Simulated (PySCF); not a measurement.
Species: C5H11AsO.
SMILES with atom numbers: `[OH:1][CH2:2][C@@H:3]1[CH2:4][CH2:5][CH2:6][AsH:7]1` (hydrogens: H8 on O1; H9, H10 on C2; H11 on C3; H12, H13 on C4; H14, H15 on C5; H16, H17 on C6; H18 on As7)

Method: PBE0-D3(BJ)/def2-SVP geometry optimisation, gas phase (PySCF 2.14.0); density fitting, grid level 1; the optimiser is geomeTRIC in internal coordinates, started from a GFN2-xTB structure with every atom displaced at random (about 0.01 Å).

Step 0: E = -68224.1635 eV
```
atom  x, y, z in Å  |  force x, y, z in eV/Å
O1      2.8847    0.2599   -0.6094   -0.846   1.237  -0.788
C2      1.7614   -0.5631   -0.3691    0.614   0.881   0.523
C3      0.7478    0.0613    0.5987    1.705   0.114   0.398
C4     -0.4054   -0.8390    0.8701   -2.184   0.275  -0.186
C5     -1.5480   -0.5057   -0.1280    0.199   0.584   1.402
C6     -1.7637    1.0108   -0.0400    0.181  -0.492   0.126
As7     0.0613    1.8110   -0.0808   -0.429   0.126   0.445
H8      2.5624    1.0711   -1.0950    0.567  -1.302   0.737
H9      2.1928   -1.4637    0.0811   -0.143  -0.334   0.063
H10     1.2604   -0.8291   -1.2991   -0.281  -0.306  -0.500
H11     1.2993    0.2482    1.5520   -0.148   0.142  -0.487
H12    -0.1503   -1.8928    0.8081    0.266  -0.552   0.073
H13    -0.8376   -0.6517    1.8761    0.326  -0.141  -0.118
H14    -1.2441   -0.7726   -1.1204    0.229  -0.290  -1.071
H15    -2.4649   -1.0607    0.1114   -0.114  -0.107   0.004
H16    -2.2401    1.2816    0.9175    0.052   0.040  -0.043
H17    -2.3903    1.3929   -0.8463   -0.136   0.224  -0.231
H18     0.2481    1.4533   -1.5411    0.141  -0.100  -0.346
```

Step 1: E = -68224.3001 eV
```
atom  x, y, z in Å  |  force x, y, z in eV/Å
O1      2.8749    0.3299   -0.6061   -0.068  -0.174   0.164
C2      1.8049   -0.5319   -0.3151    0.058   0.029  -0.102
C3      0.7600    0.0763    0.6143    0.050  -0.162   0.090
C4     -0.4425   -0.8524    0.8439   -0.112   0.072  -0.215
C5     -1.5617   -0.4923   -0.1362    0.103   0.042  -0.055
C6     -1.7871    1.0078   -0.0115   -0.027  -0.026  -0.067
As7     0.0203    1.8286   -0.0161    0.018  -0.001  -0.152
H8      2.6063    0.8716   -1.3497   -0.004   0.204  -0.129
H9      2.2316   -1.4093    0.2065    0.002   0.010  -0.140
H10     1.3332   -0.8987   -1.2518   -0.053  -0.039   0.156
H11     1.2836    0.2866    1.5587   -0.051   0.048   0.076
H12    -0.1522   -1.9149    0.7581    0.015   0.041   0.037
H13    -0.8384   -0.7067    1.8604    0.071  -0.050   0.112
H14    -1.2549   -0.7292   -1.1741   -0.048  -0.023   0.135
H15    -2.4797   -1.0675    0.0722    0.008  -0.019  -0.008
H16    -2.2623    1.2563    0.9520    0.013   0.023  -0.010
H17    -2.4120    1.4358   -0.8093    0.016  -0.001   0.002
H18     0.2498    1.5216   -1.5104    0.010   0.025   0.105
```

**Question.** Estimate the geometry and energy of step 2. (The exact step hangs on the optimiser's Hessian estimate; all steps are aligned on step 1, rigid shifts and turns removed.)

**Answer.** E = -68224.3184 eV, largest force 0.168 eV/Å
```
atom  x, y, z in Å  |  force x, y, z in eV/Å
O1      2.8501    0.3394   -0.6147   -0.012  -0.091  -0.042
C2      1.7893   -0.5328   -0.3257    0.021   0.157  -0.043
C3      0.7625    0.0652    0.6285    0.054  -0.117   0.108
C4     -0.4444   -0.8543    0.8566   -0.072   0.080  -0.045
C5     -1.5560   -0.4958   -0.1291    0.033   0.027   0.020
C6     -1.7739    1.0075   -0.0314   -0.006  -0.025  -0.018
As7     0.0373    1.8202   -0.0164   -0.026   0.017  -0.012
H8      2.5699    0.9305   -1.3215   -0.015   0.005   0.049
H9      2.2303   -1.4259    0.1509    0.017   0.003  -0.018
H10     1.2830   -0.8803   -1.2481   -0.004  -0.024   0.003
H11     1.2828    0.2751    1.5767   -0.012   0.011  -0.013
H12    -0.1551   -1.9164    0.7767    0.014  -0.004   0.009
H13    -0.8269   -0.7091    1.8807    0.010  -0.034   0.009
H14    -1.2440   -0.7530   -1.1567   -0.022  -0.026   0.013
H15    -2.4773   -1.0659    0.0791   -0.004   0.003   0.002
H16    -2.2585    1.2751    0.9218   -0.003   0.014  -0.005
H17    -2.3850    1.4285   -0.8431    0.012  -0.008  -0.008
H18     0.2898    1.5037   -1.4982    0.016   0.012  -0.008
```

The energy changes by -0.0183 eV. The first-order estimate −F·Δx gives -0.0287 eV and the mean of the old and new forces, exact on a quadratic surface, -0.0179 eV. The step makes an angle of 72° with the force vector and moves no atom by more than 0.075 Å.

What follows is the cost of the whole optimisation. On Arm Neoverse V2, one thread (shared host), this took 1.9 min and 0.73 GiB of memory at its peak.
